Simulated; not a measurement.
Steps of a relaxation of CH5ClFNOSi, SMILES `CN[Si](O)(F)Cl` with RKS PBE-D4/def2-SVP.

```sh
$ dft run in.yaml --threads 4 --pin off --events-out ev --progress --plain --max-ram 10444MiB
```

```yaml
crystal:
  periodic: [false, false, false]
  atoms:
    - {symbol: C, position_ang: [-1.454800, -0.308800, -0.134400]}
    - {symbol: N, position_ang: [-0.305100, 0.470500, -0.498000]}
    - {symbol: Si, position_ang: [1.149400, 0.330500, 0.276300]}
    - {symbol: O, position_ang: [1.741000, -1.208100, 0.034800]}
    - {symbol: F, position_ang: [2.207200, 1.324600, -0.422400]}
    - {symbol: Cl, position_ang: [1.029300, 0.670200, 2.283600]}
    - {symbol: H, position_ang: [-1.315400, -1.344200, -0.194600]}
    - {symbol: H, position_ang: [-1.820400, 0.009100, 0.851200]}
    - {symbol: H, position_ang: [-2.297900, -0.003100, -0.812500]}
    - {symbol: H, position_ang: [-0.518800, 1.467100, -0.487500]}
    - {symbol: H, position_ang: [1.651000, -1.464800, -0.875800]}
basis:
  gaussian: {orbitals: def2-SVP}
hamiltonian: {xc: pbe, dispersion: d4}
relax: {f_tol: 0.03, max_steps: 200}
```

Positions (Å) and forces (eV/Å) along the path, 9 of 9 steps:

```xyz
11
step=1 energy=-27748.2400 eV
C    -1.455   -0.309   -0.134   -1.800    2.887   -0.352
N    -0.305    0.470   -0.498   -0.620    0.733   -0.977
Si    1.149    0.331    0.276    1.961   -1.718    0.241
O     1.741   -1.208    0.035    0.043    0.273    1.585
F     2.207    1.325   -0.422    0.224    0.820   -0.006
Cl    1.029    0.670    2.284    0.177    0.114    0.454
H    -1.315   -1.344   -0.195    0.501   -2.194   -0.062
H    -1.820    0.009    0.851   -0.199   -0.438    0.720
H    -2.298   -0.003   -0.812    0.237   -0.510    0.046
H    -0.519    1.467   -0.487   -0.458    0.409   -0.451
H     1.651   -1.465   -0.876   -0.065   -0.377   -1.198
11
step=2 energy=-27748.5776 eV
C    -1.506   -0.266   -0.138   -0.660    0.780   -0.103
N    -0.326    0.507   -0.499   -0.518    0.623   -0.300
Si    1.167    0.311    0.266    0.994   -0.887    0.430
O     1.759   -1.233    0.055   -0.162    0.199    0.415
F     2.220    1.359   -0.382   -0.005    0.387   -0.091
Cl    1.127    0.658    2.303    0.048   -0.038   -0.007
H    -1.304   -1.336   -0.198    0.178   -0.561    0.021
H    -1.886   -0.025    0.881    0.018   -0.167    0.098
H    -2.346   -0.039   -0.841    0.243   -0.142    0.074
H    -0.534    1.513   -0.555   -0.160   -0.055   -0.260
H     1.694   -1.505   -0.872    0.022   -0.140   -0.276
11
step=3 energy=-27748.6509 eV
C    -1.529   -0.239   -0.131    0.129   -0.149   -0.045
N    -0.345    0.546   -0.480   -0.074    0.426    0.035
Si    1.183    0.299    0.270    0.117   -0.189    0.143
O     1.751   -1.250    0.064   -0.149    0.117   -0.108
F     2.207    1.391   -0.370   -0.081    0.059   -0.047
Cl    1.188    0.608    2.315    0.018   -0.040   -0.021
H    -1.262   -1.318   -0.163   -0.068    0.077    0.018
H    -1.937   -0.033    0.888    0.007    0.043   -0.068
H    -2.338   -0.078   -0.876    0.049   -0.011    0.059
H    -0.553    1.547   -0.626    0.018   -0.303   -0.047
H     1.701   -1.529   -0.871    0.034   -0.029    0.081
11
step=4 energy=-27748.6625 eV
C    -1.526   -0.237   -0.129    0.106   -0.126    0.028
N    -0.344    0.556   -0.469    0.030    0.174    0.104
Si    1.185    0.299    0.284   -0.035   -0.040   -0.015
O     1.740   -1.249    0.051   -0.077    0.063   -0.099
F     2.189    1.408   -0.362   -0.046    0.002    0.010
Cl    1.219    0.569    2.334    0.001   -0.027   -0.063
H    -1.254   -1.318   -0.116   -0.030    0.158    0.008
H    -1.963    0.002    0.871    0.005    0.010   -0.078
H    -2.317   -0.111   -0.896    0.007    0.002    0.012
H    -0.555    1.545   -0.663    0.022   -0.215    0.001
H     1.691   -1.521   -0.886    0.018   -0.003    0.093
11
step=5 energy=-27748.6692 eV
C    -1.523   -0.232   -0.121    0.002   -0.078    0.004
N    -0.343    0.563   -0.450    0.020    0.027    0.090
Si    1.187    0.297    0.290   -0.086    0.051   -0.077
O     1.731   -1.248    0.032    0.005    0.023   -0.033
F     2.174    1.428   -0.349   -0.011   -0.042    0.026
Cl    1.242    0.522    2.341    0.000    0.001   -0.007
H    -1.234   -1.304   -0.048   -0.037    0.101    0.009
H    -2.008    0.047    0.847    0.036   -0.007   -0.082
H    -2.287   -0.154   -0.924    0.038   -0.010    0.039
H    -0.555    1.537   -0.694    0.030   -0.057    0.014
H     1.681   -1.514   -0.905    0.001   -0.008    0.017
11
step=6 energy=-27748.6691 eV rejected
C    -1.525   -0.237   -0.116   -0.065    0.182    0.035
N    -0.352    0.574   -0.414    0.182   -0.028   -0.104
Si    1.187    0.300    0.288   -0.032   -0.042    0.110
O     1.736   -1.239    0.007    0.010   -0.023   -0.001
F     2.174    1.434   -0.336   -0.007    0.034   -0.031
Cl    1.259    0.494    2.345    0.013   -0.005   -0.040
H    -1.234   -1.298    0.021    0.062    0.021   -0.009
H    -2.048    0.087    0.813   -0.077   -0.057   -0.001
H    -2.254   -0.203   -0.953    0.003   -0.015    0.012
H    -0.542    1.537   -0.705   -0.088   -0.068    0.034
H     1.664   -1.506   -0.928   -0.002    0.001   -0.005
11
step=7 energy=-27748.6716 eV
C    -1.524   -0.231   -0.119   -0.005   -0.014   -0.001
N    -0.346    0.567   -0.434   -0.005    0.008    0.014
Si    1.186    0.297    0.290    0.005   -0.001    0.001
O     1.734   -1.244    0.021   -0.003    0.005   -0.005
F     2.172    1.429   -0.345    0.000    0.001   -0.003
Cl    1.255    0.512    2.342    0.000   -0.005   -0.006
H    -1.230   -1.296   -0.018   -0.007    0.009    0.007
H    -2.032    0.062    0.829    0.004    0.007   -0.017
H    -2.272   -0.177   -0.939    0.016   -0.005    0.003
H    -0.551    1.536   -0.693   -0.003   -0.003    0.005
H     1.673   -1.512   -0.914   -0.001   -0.002    0.003
11
step=8 energy=-27748.6727 eV
C    -1.525   -0.231   -0.117   -0.030   -0.002   -0.004
N    -0.347    0.574   -0.415    0.005    0.001   -0.010
Si    1.190    0.298    0.292   -0.009   -0.008    0.008
O     1.734   -1.242    0.007    0.006   -0.012    0.002
F     2.169    1.434   -0.344    0.005    0.006    0.003
Cl    1.274    0.490    2.345    0.008    0.006   -0.004
H    -1.222   -1.288    0.032   -0.007    0.028    0.004
H    -2.071    0.091    0.802    0.013   -0.015   -0.033
H    -2.243   -0.214   -0.965    0.015   -0.009    0.028
H    -0.552    1.539   -0.688   -0.003    0.000    0.008
H     1.660   -1.509   -0.927   -0.003    0.006   -0.003
11
step=9 energy=-27748.6730 eV
C    -1.527   -0.230   -0.118   -0.026   -0.011    0.010
N    -0.349    0.577   -0.407    0.003   -0.011    0.002
Si    1.189    0.296    0.294    0.009    0.019   -0.005
O     1.732   -1.243   -0.003    0.001   -0.012    0.012
F     2.167    1.436   -0.337    0.002    0.001   -0.011
Cl    1.296    0.482    2.348   -0.011   -0.006   -0.004
H    -1.218   -1.280    0.066   -0.009    0.026   -0.006
H    -2.096    0.109    0.779    0.011   -0.013   -0.028
H    -2.226   -0.243   -0.983    0.023   -0.002    0.025
H    -0.554    1.542   -0.680    0.003    0.002    0.009
H     1.651   -1.504   -0.938   -0.006    0.007   -0.004
```

Hardware: 4 threads of an Arm Neoverse V2 on a shared host. Wall time 14 s, peak host memory 0.22 GiB.
